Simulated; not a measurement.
B2+, configuration [He] 2s0.5 2p0.5 (fractional occupations, a model configuration). All-electron calculation, scalar-relativistic Kohn-Sham, PBE, spin-polarised, spherical densities, point nucleus; open shells are filled with parallel spins first. Program: a radial shooting solver on a logarithmic mesh with Libxc functionals.

Unscreened Slater integrals over Kohn-Sham orbitals (hartree). They are taken over the spin-up orbitals.

| integral | value |
|---|---|
| F0(2p,2p) | 0.57634 |
| F2(2p,2p) | 0.27370 |
| F0(2p,2s) | 0.56316 |
| G1(2p,2s) | 0.34854 |
| F0(2p,1s) | 0.79471 |
| G1(2p,1s) | 0.093176 |
| F0(2s,2s) | 0.55532 |
| F0(2s,1s) | 0.77632 |
| G0(2s,1s) | 0.064168 |
| F0(1s,1s) | 2.8764 |

Derived for the open shells (J is the average intra-shell exchange parameter used in DFT+U). 2p: J = F2/5 = 0.05474 hartree.

Timing: the calculation behind this took 0.09 s of wall time on one thread of Intel Xeon Platinum 8375C. The host was shared with other jobs, which can slow a run.
